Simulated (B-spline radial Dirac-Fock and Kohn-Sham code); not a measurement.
## Binding energies of Po¹⁰⁺ at several levels of theory

System: Po¹⁰⁺, [Xe] 4f14 5d6.

The density-functional columns are spherical, spin-unpolarised Dirac-Kohn-Sham results without Breit or QED terms: −ε is minus the orbital energy of the initial state and ΔSCF the difference of two total energies. The reference in the last column comes from Dirac-Fock ΔSCF + Breit + QED. All numbers are from a radial B-spline solver, in eV; a selection of levels is shown. For the 1s level of heavy atoms much of the gap between ΔSCF and the reference is the Breit and QED part, -536.5 eV here; for other levels the error of the functional can be larger.

| level | LDA −ε | LDA ΔSCF | Dirac-Fock |
| --- | --- | --- | --- |
| K (1s) | 93128.4 | 93800.5 | 93273.5 |
| L1 (2s) | 16930.6 | 17061.5 | 17112.4 |
| L2 (2p1/2) | 16294.4 | 16463.0 | 16416.4 |
| L3 (2p3/2) | 13840.8 | 13979.3 | 13988.2 |
| M1 (3s) | 4231.2 | 4274.0 | 4337.6 |
| M2 (3p1/2) | 3940.7 | 3986.6 | 4026.0 |
| M3 (3p3/2) | 3389.4 | 3430.4 | 3474.8 |
| M4 (3d3/2) | 2909.7 | 2958.3 | 2971.7 |
| M5 (3d5/2) | 2793.2 | 2840.0 | 2857.2 |
| N1 (4s) | 1106.6 | 1128.7 | 1169.2 |
| N2 (4p1/2) | 979.3 | 1001.3 | 1032.6 |
| N3 (4p3/2) | 842.0 | 862.8 | 894.7 |
| N4 (4d3/2) | 633.9 | 654.6 | 672.7 |
| N5 (4d5/2) | 608.2 | 628.6 | 647.0 |
| N6 (4f5/2) | 337.0 | 357.3 | 356.6 |
| N7 (4f7/2) | 331.0 | 351.1 | 350.8 |
| O1 (5s) | 326.9 | 339.9 | 348.0 |
| O2 (5p1/2) | 280.7 | 293.2 | 295.9 |
| O3 (5p3/2) | 251.1 | 262.9 | 266.5 |
| O4,5 (5d) | 179.9 | 190.4 | 188.9 |

Values without a named source are computed, but for edge energies of neutral atoms, which are taken from tables.
